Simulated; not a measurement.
`B[O][GeH2][CH3]` → `BOC` + `[GeH2]`  (germylene formation by 1,1-elimination)

Calculated with an electronic-structure code (gas phase, PBE0-D4/def2-TZVP geometries, no zero-point term in ΔE). CCSD(T)/CBS is the MP2 limit (def2-TZVPP, def2-QZVPP) plus CCSD(T) − MP2 in def2-TZVPP, frozen cores. Functionals use def2-TZVPP. B3LYP here is the variant with VWN-RPA as its local correlation; programs differ in this. For Ge outer-core shells are correlated without core-valence functions, which leaves a few kJ/mol of doubt a bond. Scalar relativity is left out up to krypton. One conformer a species, not always the lowest.

`B[O][GeH2][CH3]`:

```xyz
11

B     1.606    1.262   -0.031
O     1.560   -0.074    0.018
Ge    0.104   -1.140    0.048
C    -1.526   -0.089   -0.017
H     0.597    1.926   -0.063
H     2.687    1.788   -0.043
H     0.268   -2.052   -1.177
H     0.239   -1.942    1.352
H    -2.384   -0.763    0.001
H    -1.564    0.505   -0.930
H    -1.587    0.581    0.841
```

`BOC`:

```xyz
8

B    -0.183    0.753    1.105
O     0.087   -0.447    0.575
C     0.157   -0.657   -0.821
H    -0.376    1.701    0.390
H    -0.220    0.821    2.299
H    -0.031    0.270   -1.372
H     1.150   -1.035   -1.071
H    -0.584   -1.407   -1.103
```

`[GeH2]`:

```xyz
3

Ge    0.686   -0.225    0.193
H     0.102    0.788   -0.891
H    -0.788   -0.563    0.698
```

```tsv
level	ΔE (kcal/mol)	difference from CCSD(T)/CBS
r2SCAN-D4	69.1	2.0
PBE0-D4	66.2	-0.9
ωB97X-V	67.0	-0.1
r2SCAN	68.6	1.5
PBE0	64.5	-2.6
B3LYP	58.1	-9.0
HF/def2-TZVPP	59.9	-7.2
SCS-MP2/def2-QZVPP	69.2	2.1
MP2/CBS(def2)	72.8	5.7
CCSD/CBS(def2)	65.9	-1.2
CCSD(T)/CBS	67.1	0
```

Largest T1 diagnostic among the species: 0.014.

From PBE to PBE0 (25 % exact exchange), in def2-TZVPP and without D4, ΔE moves by +3.2 kcal/mol. The D4 term adds +3.1 kcal/mol with B3LYP and +1.7 kcal/mol with PBE0; it sums over pairs of atoms, weighted by their polarisabilities, and B3LYP, whose exchange is more repulsive, gets the larger term. In def2-TZVPP, CCSD(T) changes the Hartree–Fock value by +8.4 kcal/mol (the triples alone add +1.3 kcal/mol) and MP2 changes it by +14.1 kcal/mol.

CCSD(T)/CBS has its own doubt, a few kJ/mol and more with outer-core shells, so smaller differences from it don't rank the levels.

Wall times of runs on species here (3 to 11 atoms): PBE0-D4/def2-TZVPP single point (3 runs), 0.55 to 3.1 s each on 2 to 4 threads; r2SCAN-D4/def2-TZVPP single point (3 runs), 1.2 to 4.9 s each on 2 to 4 threads; PBE0-D4/def2-TZVP relaxation (3 runs), 2.7 to 46 s each on 2 to 4 threads; CCSD(T)/def2-QZVPP single point, 6.5 s on 2 threads; MP2/def2-QZVPP single point (2 runs), 5 to 25 s each on 4 threads; PBE0-D4/def2-TZVP vibrational analysis (2 runs), 3 to 28 s each on 2 to 4 threads. The processor was Arm Neoverse V1 (where recorded). Some hosts were shared, so the times are rough. The program was a development build.
